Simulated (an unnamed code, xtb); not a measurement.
## C4H6FNSe: which of two isomers lies lower

Structure I is `C[Se][C@](C)(F)C#N`, a singlet and structure II is `C[C@H](F)[Se]CC#N`, a singlet. Both are isolated molecules in the gas phase, relaxed with B3LYP/def2-SVP, each in the lowest conformer that the search found.

I (Å):

```xyz
13

C    -1.6310   -1.8426    1.1895
C     0.8723   -0.4244    0.5117
C     1.5357   -1.6815   -0.0354
C     1.4718    0.7969   -0.0529
F     1.0468   -0.4038    1.8846
N     1.9461    1.7510   -0.5073
Se   -1.0862   -0.2971    0.1080
H    -1.1477   -1.7753    2.1724
H    -2.7194   -1.7554    1.3115
H    -1.3932   -2.7935    0.6950
H     1.4575   -1.7171   -1.1303
H     1.0532   -2.5731    0.3889
H     2.5985   -1.6876    0.2539
```

II (Å):

```xyz
13

C     0.0734    1.2134   -0.7360
C     0.6234   -0.1951   -0.7891
C     1.0975   -2.8536    0.3220
C     2.5491   -2.7606    0.2756
F     0.0764   -0.8791   -1.8567
N     3.7028   -2.6569    0.2217
Se    0.2186   -1.1679    0.8890
H     0.5453    1.7875    0.0752
H     0.2853    1.7190   -1.6911
H    -1.0168    1.2040   -0.5846
H     1.7179   -0.2083   -0.9150
H     0.7821   -3.6221    1.0425
H     0.6967   -3.1132   -0.6682
```

Quicker runs give these differences E(II) − E(I): GFN2-xTB −4.8 kcal/mol; HF/STO-3G −2.3 kcal/mol (at GFN2-xTB geometries); r2SCAN-D4/def2-SVP −4.4 kcal/mol (at GFN2-xTB geometries).

Estimate E(II) − E(I) at the level CCSD(T)/def2-SVP + ΔMP2/def2-TZVPP.

Calculated at CCSD(T)/def2-SVP + ΔMP2/def2-TZVPP: E(II) − E(I) = −4.2 kcal/mol, so structure II lies lower.

Level by level:

```json
{"level": "GFN2-xTB", "geometry": "GFN2-xTB", "E(II) − E(I) (kcal/mol)": "−4.8", "departure from the last row (kcal/mol)": "−0.6", "job, with rough time for the two": "optimisation"}
{"level": "HF/STO-3G", "geometry": "GFN2-xTB", "E(II) − E(I) (kcal/mol)": "−2.3", "departure from the last row (kcal/mol)": "+1.9", "job, with rough time for the two": "single point, 1.2 s"}
{"level": "r2SCAN-D4/def2-SVP", "geometry": "GFN2-xTB", "E(II) − E(I) (kcal/mol)": "−4.4", "departure from the last row (kcal/mol)": "−0.3", "job, with rough time for the two": "single point, 6 s"}
{"level": "B3LYP/def2-SVP", "geometry": "B3LYP/def2-SVP", "E(II) − E(I) (kcal/mol)": "−5.3", "departure from the last row (kcal/mol)": "−1.1", "job, with rough time for the two": "optimisation, 1.9 min"}
{"level": "HF/def2-SVP", "geometry": "B3LYP/def2-SVP", "E(II) − E(I) (kcal/mol)": "−6.5", "departure from the last row (kcal/mol)": "−2.3", "job, with rough time for the two": "part of the CCSD(T) run"}
{"level": "MP2/def2-SVP", "geometry": "B3LYP/def2-SVP", "E(II) − E(I) (kcal/mol)": "−3.4", "departure from the last row (kcal/mol)": "+0.7", "job, with rough time for the two": "part of the CCSD(T) run"}
{"level": "CCSD(T)/def2-SVP", "geometry": "B3LYP/def2-SVP", "E(II) − E(I) (kcal/mol)": "−3.5", "departure from the last row (kcal/mol)": "+0.7", "job, with rough time for the two": "single point"}
{"level": "CCSD(T)/def2-SVP + ΔMP2/def2-TZVPP", "geometry": "B3LYP/def2-SVP", "E(II) − E(I) (kcal/mol)": "−4.2", "departure from the last row (kcal/mol)": "", "job, with rough time for the two": "single point, 2.9 min"}
```

As drawn, both hold the same kinds of bond in the same numbers. Structure I has 2 methyl groups, II 1.

The levels shown agree on the order. The largest departure from CCSD(T)/def2-SVP + ΔMP2/def2-TZVPP is that of HF/def2-SVP, 2.3 kcal/mol. The last row adds to CCSD(T) the change of the MP2 difference between the two basis sets, here −0.7 kcal/mol.

With thermal terms from frequencies at re-optimised GFN2-xTB minima (ideal gas, soft modes damped towards free rotors, one conformer each, 298.15 K, 1 atm): the zero-point term adds +0.5 kcal/mol; ΔH is −3.9 and ΔG −3.8 kcal/mol.

The correlated steps freeze 15 core orbitals; the filled d shell of Se is correlated, in a basis made for valence electrons. Codes used: unnamed code, xtb 6.7.1; the last row on 2 threads of Intel(R) Xeon(R) Processor @ 2.70GHz on a shared host.
